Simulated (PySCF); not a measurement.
## Correlation energy of Pb⁻ (lead, charge -1)

[Xe] 4f14 5d10 6s2 6p3, high-spin 4S determinant. Computed with PySCF 2.14 in x2c-TZVPPall with one added diffuse shell each of s, p, d, f type (12s8p7d4f, 99 functions), with scalar relativity by spin-free X2C-1e. Frozen: [Xe] 4f14 5d10; 5 electrons correlated.

```json
{"level": "CCSD", "correlation energy (mhartree)": "-59.19"}
{"level": "(T)", "correlation energy (mhartree)": "-2.22"}
{"level": "CCSD(T)", "correlation energy (mhartree)": "-61.41"}
```

Diagnostics: T1 = 0.0082, D1 = 0.0180, largest double amplitude 0.040.

Is a single reference adequate?

Yes, within this model without spin-orbit coupling: T1 lies below 0.03 and no double amplitude reaches 0.07.

Spin-orbit coupling is strong in this species, so the high-spin LS determinant is a model state.
